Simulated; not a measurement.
Values are calculated unless marked as measured or tabulated.
How relativity changes the ionisation of the nobelium ion No3+ ([Rn] 5f13) to No4+ ([Rn] 5f12). Spin-unpolarised spherical Kohn-Sham, PBE, point nucleus unless stated (finite: rms radius 5.8989 fm), a radial shooting solver on a logarithmic mesh with Libxc functionals. A level marked "c x" has the speed of light scaled by that factor and shares open shells by 2j + 1; other Dirac levels either fill j = l - 1/2 first or share by 2j + 1.

level                               E(No3+) (hartree)  E(No4+) (hartree)  IE (eV)   HOMO  <r> HOMO (bohr)
non-rel.                                  -32792.6229        -32790.6036   54.948     5f           0.9403
scalar-rel.                               -36590.7095        -36589.0462   45.261     5f            1.006
scalar-rel., finite nucleus               -36539.8714        -36538.2071   45.288     5f            1.006
Dirac, 2j+1 shares                        -36810.2949        -36808.6502   44.753  5f7/2            1.026
Dirac, low j first                        -36810.3337        -36808.7317   43.592  5f7/2            1.026
Dirac, 2j+1 shares, finite nucleus        -36757.9458        -36756.3000   44.785  5f7/2            1.025
Dirac, c x 1.25                           -35019.1362        -35017.3558   48.447  5f7/2           0.9890
Dirac, c x 100                            -32792.9109        -32790.8916   54.947  5f7/2           0.9403

NIST Atomic Spectra Database: 41.5 eV (semi-empirical). The relativistic part of the total energy of No3+ is -3965 hartree (Dirac, 2j+1 shares, finite nucleus), 12 % of the non-relativistic value. Spin polarisation and multiplet splitting of open shells are left out at every level.

Beside tabulated values, note that relativity, absent from the non-relativistic runs, is large for the heavy elements, and spin-unpolarised runs miss the spin-polarisation part of the exchange energy of open shells, and scalar-relativistic runs lack spin-orbit coupling.

Time and hardware: 16 timed runs behind this took 0.18 to 0.3 s of wall time each (median 0.27 s), on one thread (processor not recorded).
